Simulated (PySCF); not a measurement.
# Fm⁸⁹⁺: ionisation energy

Fm⁸⁹⁺ [Ne] 3s1 (2S) → Fm⁹⁰⁺ [Ne] (1S), as a difference of total energies. Calculation: PySCF 2.14, in an even-tempered Gaussian basis (16 s from 36 bohr⁻², ratio 2.5; 13 p from 46 bohr⁻², ratio 2.5; 4 d from 170 bohr⁻², ratio 2.7; 4 f from 250 bohr⁻², ratio 2.7); scalar relativity by spin-free X2C-1e. Correlated levels: outer shells: 1s2 frozen; virtual orbitals above 40 to 60 times the deepest correlated orbital energy dropped. The calculations carry no spin-orbit coupling.

```csv
method,ionisation energy (eV)
UHF,15065.5
MP2 (outer shells),15066.5
SCS-MP2 (outer shells),15066.3
CCSD (outer shells),15066.5
CCSD(T) (outer shells),15066.5
```

Breit and QED terms and the two-electron picture change are absent.

For comparison: 15000 ± 300 eV (theoretical estimate listed by NIST; NIST Atomic Spectra Database, ionization energies).
